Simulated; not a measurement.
The rutherfordium ion Rf2.125+, configuration [Hg] 5f14 6p(up 3, down 2.875) 7s2 (fractional occupations, a model configuration).

Method: scalar-relativistic Kohn-Sham, r2SCAN, spin-polarised, spherical densities, finite nucleus; meta-GGA in the generalised Kohn-Sham scheme; Fermi nuclear charge, rms radius 5.95 fm (estimated from 0.836 A^(1/3) + 0.57 fm); computed with a radial shooting solver on a logarithmic mesh with Libxc functionals.

Energy parts (eV):
part                       energy
total                 -1046677.01
kinetic                1309224.56
electron-nucleus      -2719556.08
Hartree                 379761.46
exchange-correlation    -16106.95

Orbitals (lengths in bohr, moments of r in powers of bohr):
1s up: occ. 1; eigenvalue (eV) -157829.5; <r^2> 0.0001811
1s down: occ. 1; eigenvalue (eV) -157829.5; <r^2> 0.0001811
2s up: occ. 1; eigenvalue (eV) -31073.05; <r^2> 0.002659
2s down: occ. 1; eigenvalue (eV) -31073.05; <r^2> 0.002659
2p up: occ. 3; eigenvalue (eV) -24485.08; <r^2> 0.002577
2p down: occ. 3; eigenvalue (eV) -24485.07; <r^2> 0.002577
3s up: occ. 1; eigenvalue (eV) -8175.846; <r^2> 0.01712
3s down: occ. 1; eigenvalue (eV) -8175.844; <r^2> 0.01712
3p up: occ. 3; eigenvalue (eV) -6391.066; <r^2> 0.01948
3p down: occ. 3; eigenvalue (eV) -6391.063; <r^2> 0.01948
3d up: occ. 5; eigenvalue (eV) -5127.666; <r^2> 0.01647
3d down: occ. 5; eigenvalue (eV) -5127.662; <r^2> 0.01647
4s up: occ. 1; eigenvalue (eV) -2252.486; <r^2> 0.07708
4s down: occ. 1; eigenvalue (eV) -2252.478; <r^2> 0.07708
4p up: occ. 3; eigenvalue (eV) -1671.466; <r^2> 0.09362
4p down: occ. 3; eigenvalue (eV) -1671.458; <r^2> 0.09362
4d up: occ. 5; eigenvalue (eV) -1187.548; <r^2> 0.1011
4d down: occ. 5; eigenvalue (eV) -1187.539; <r^2> 0.1011
4f up: occ. 7; eigenvalue (eV) -711.7702; <r^2> 0.09411
4f down: occ. 7; eigenvalue (eV) -711.7619; <r^2> 0.09410
5s up: occ. 1; eigenvalue (eV) -550.2371; <r^2> 0.3106
5s down: occ. 1; eigenvalue (eV) -550.2136; <r^2> 0.3106
5p up: occ. 3; eigenvalue (eV) -362.9876; <r^2> 0.4051
5p down: occ. 3; eigenvalue (eV) -362.9720; <r^2> 0.4051
5d up: occ. 5; eigenvalue (eV) -193.6563; <r^2> 0.5384
5d down: occ. 5; eigenvalue (eV) -193.6388; <r^2> 0.5383
6s up: occ. 1; eigenvalue (eV) -99.5452; <r^2> 1.454
6s down: occ. 1; eigenvalue (eV) -99.4125; <r^2> 1.453
6p up: occ. 3; eigenvalue (eV) -54.6637; <r^2> 2.317
6p down: occ. 2.875; eigenvalue (eV) -54.5071; <r^2> 2.318
5f up: occ. 7; eigenvalue (eV) -38.6700; <r^2> 1.041
5f down: occ. 7; eigenvalue (eV) -38.6198; <r^2> 1.040
7s up: occ. 1; eigenvalue (eV) -21.5155; <r^2> 8.825
7s down: occ. 1; eigenvalue (eV) -21.5072; <r^2> 8.834

The highest occupied level is 7s down at -21.507 eV. Spin moment in Bohr magnetons: 0.125.

Time and hardware: the run behind this needed 0.35 s (wall time) on one thread (processor not recorded).
